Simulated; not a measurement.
Calculated with an electronic-structure code (gas phase, PBE0-D4/def2-TZVP geometries, no zero-point term in ΔE). CCSD(T)/CBS is the MP2 limit (def2-TZVPP, def2-QZVPP) plus CCSD(T) − MP2 in def2-TZVPP, frozen cores. Functionals use def2-TZVPP. B3LYP here is the variant with VWN-RPA as its local correlation; programs differ in this. Each species was taken in one conformer, which may not be the lowest.

Reaction (substitution at a C–N bond): `BN(C(C)C)C(C)C` + `CCCCN` → `CCCCNC(C)C` + `BNC(C)C`

`BN(C(C)C)C(C)C`:

Z-matrix (Å, degrees):
```
C
C 1 1.522
N 1 1.464 2 112.2
C 1 1.523 2 111.7 3 -126.9
H 1 1.093 2 107.7 3 115.0
H 2 1.093 1 112.0 3 65.4
H 2 1.092 1 110.7 3 -55.5
H 2 1.092 1 110.1 3 -175.2
C 3 1.471 1 116.2 2 -63.2
B 3 1.385 1 121.4 2 116.8
H 4 1.092 1 110.1 2 -57.8
H 4 1.093 1 112.0 2 61.5
H 4 1.092 1 110.7 2 -177.5
C 9 1.521 3 111.5 1 116.9
C 9 1.521 3 111.5 1 -117.5
H 9 1.094 3 106.9 1 -0.3
H 10 1.198 3 119.0 1 0.0
H 10 1.198 3 120.1 1 -180.0
H 14 1.092 9 110.5 3 63.7
H 14 1.092 9 110.9 3 -56.3
H 14 1.093 9 110.5 3 -176.5
H 15 1.093 9 110.5 3 176.4
H 15 1.092 9 110.5 3 -63.8
H 15 1.092 9 110.9 3 56.2
```

`CCCCN`:

```xyz
16

C    -1.889   -0.050   -0.294
C    -0.667    0.734   -0.742
C     0.606   -0.101   -0.811
C     1.048   -0.697    0.516
N     1.259    0.343    1.513
H    -1.786   -0.397    0.736
H    -2.054   -0.927   -0.928
H    -2.790    0.565   -0.341
H    -0.506    1.572   -0.059
H    -0.853    1.164   -1.732
H     1.421    0.519   -1.206
H     0.473   -0.919   -1.528
H     0.270   -1.367    0.894
H     1.936   -1.323    0.338
H     1.507   -0.059    2.407
H     2.026    0.945    1.236
```

`CCCCNC(C)C`:

```xyz
25

C     2.118   -1.315   -1.434
C     0.960   -2.260   -1.154
C    -0.429   -1.640   -1.283
C    -0.903   -0.813   -0.099
N    -0.117    0.387    0.098
C    -0.456    1.183    1.266
C    -1.876    1.746    1.264
C     0.565    2.297    1.409
H     3.076   -1.838   -1.364
H     2.044   -0.900   -2.444
H     2.122   -0.484   -0.729
H     1.023   -3.109   -1.844
H     1.065   -2.683   -0.148
H    -1.163   -2.440   -1.428
H    -0.474   -1.028   -2.194
H    -1.979   -0.610   -0.231
H    -0.816   -1.416    0.814
H    -0.159    0.967   -0.734
H    -0.357    0.513    2.130
H    -2.075    2.306    2.181
H    -2.627    0.957    1.189
H    -2.014    2.428    0.418
H     1.576    1.888    1.452
H     0.511    2.979    0.554
H     0.384    2.886    2.311
```

`BNC(C)C`:

Cartesian coordinates in Å:
```
B 1.936 0.077 -1.221
N 1.013 0.356 -0.230
C -0.309 -0.224 -0.066
C -0.412 -0.964 1.258
C -1.387 0.842 -0.195
H 1.658 -0.730 -2.062
H 2.987 0.651 -1.211
H 1.239 1.036 0.482
H -0.424 -0.942 -0.883
H -1.395 -1.428 1.370
H 0.349 -1.743 1.327
H -0.272 -0.276 2.098
H -1.318 1.348 -1.159
H -2.382 0.402 -0.102
H -1.281 1.595 0.593
```

| level | ΔE (kJ/mol) | difference from CCSD(T)/CBS |
| --- | --- | --- |
| PBE-D4 | -5.7 | -5.4 |
| r2SCAN-D4 | -5.7 | -5.4 |
| PBE0-D4 | -5.6 | -5.3 |
| B3LYP-D4 | -5.4 | -5.1 |
| ωB97X-V | -4.5 | -4.2 |
| ωB97M-V | -3.3 | -3.0 |
| B2PLYP | -9.2 | -8.9 |
| PBE | -12.6 | -12.3 |
| r2SCAN | -7.6 | -7.3 |
| PBE0 | -11.7 | -11.4 |
| B3LYP | -16.4 | -16.1 |
| HF/def2-TZVPP | -20.7 | -20.4 |
| MP2/def2-TZVPP | 2.5 | 2.8 |
| SCS-MP2/def2-TZVPP | -1.0 | -0.7 |
| CCSD/def2-TZVPP | -3.0 | -2.7 |
| CCSD(T)/def2-TZVPP | 0.0 | 0.3 |
| HF/def2-QZVPP | -20.3 | -20.0 |
| MP2/def2-QZVPP | 2.4 | 2.7 |
| SCS-MP2/def2-QZVPP | -1.2 | -0.9 |
| HF/CBS(def2) | -20.3 | -20.0 |
| MP2/CBS(def2) | 2.2 | 2.5 |
| CCSD/CBS(def2) | -3.2 | -2.9 |
| CCSD(T)/CBS | -0.3 | 0 |

Largest T1 diagnostic among the species: 0.011.

In def2-TZVPP, CCSD(T) changes the Hartree–Fock value by +20.7 kJ/mol (the triples alone add +2.9 kJ/mol) and MP2 changes it by +23.2 kJ/mol. The D4 term adds +10.9 kJ/mol with B3LYP and +6.1 kJ/mol with PBE0; it sums over pairs of atoms, weighted by their polarisabilities, and B3LYP, whose exchange is more repulsive, gets the larger term.

CCSD(T)/CBS has its own doubt, a few kJ/mol and more with outer-core shells, so smaller differences from it don't rank the levels.

Wall times of runs on species here (15 to 25 atoms): PBE0-D4/def2-TZVPP single point (4 runs), 1.9 to 4.1 s each on 4 threads, plus one NVIDIA H100 GPU for 2 of the runs; r2SCAN-D4/def2-TZVPP single point (4 runs), 2.7 to 6.5 s each on 4 threads, plus one NVIDIA H100 GPU for 2 of the runs; wB97X-V/def2-TZVPP single point (4 runs), 4.6 to 7.5 s each on 4 threads, plus one NVIDIA H100 GPU for 2 of the runs; wB97M-V/def2-TZVPP single point (4 runs), 6 to 11 s each on 4 threads, plus one NVIDIA H100 GPU for 2 of the runs; MP2/def2-QZVPP single point (4 runs), 8 to 27 s each on 4 threads, plus one NVIDIA H100 GPU for 2 of the runs; PBE0-D4/def2-TZVP vibrational analysis, 2.9 min on 4 threads. They ran on various AMD EPYC, Arm Neoverse and Intel Xeon processors (where recorded). Some hosts and some GPUs were shared, so the times are rough. The program was a development build.
